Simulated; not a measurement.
Results of a calculation; reference values are marked as such.
Pb, configuration [Hg] 6p2. Level of theory: scalar-relativistic Kohn-Sham, PBE, spin-polarised, spherical densities, finite nucleus; open shells are filled with parallel spins first (spin-orbit coupling, left out, can overturn this in heavy ions); Fermi nuclear charge, rms radius 5.5012 fm (a radial shooting solver on a logarithmic mesh with Libxc functionals).

Normalised radial functions P(r) = r R(r), r in bohr:

```
   r/bohr * 5d down, o 6p up (the largest magnitude, 0.922, reaches the edge; | marks zero, & curves that meet)
0.0007172                             &
 0.001141                             &
 0.001829                             &
 0.002908                             &
 0.004662                             &
 0.007415                             *o
  0.01189                             *o
  0.01891                             |*o
  0.03031                             | &
  0.04821                             | o  *
  0.07729                            o|        *
   0.1229                          o  |        *
   0.1971                           * o
   0.3134               *             |    o
   0.5025                           *o|
   0.7991                     o       |                      *
    1.281                             | o                        *
    2.038                             |            * o
    3.267                             |  *            o
    5.195                             *       o
    8.329                             * o
```

5d down: eigenvalue -20.931 eV, 2 radial nodes at r = 0.183, 0.523 bohr, <r> = 1.30 bohr, 90 % of the charge inside 1.97 bohr. 6p up: eigenvalue -3.939 eV, 4 radial nodes at r = 0.0692, 0.199, 0.473, 1.19 bohr, <r> = 3.33 bohr, 90 % of the charge inside 5.09 bohr.

Cost: the run behind this took 0.31 s (wall time) on one thread (processor not recorded).
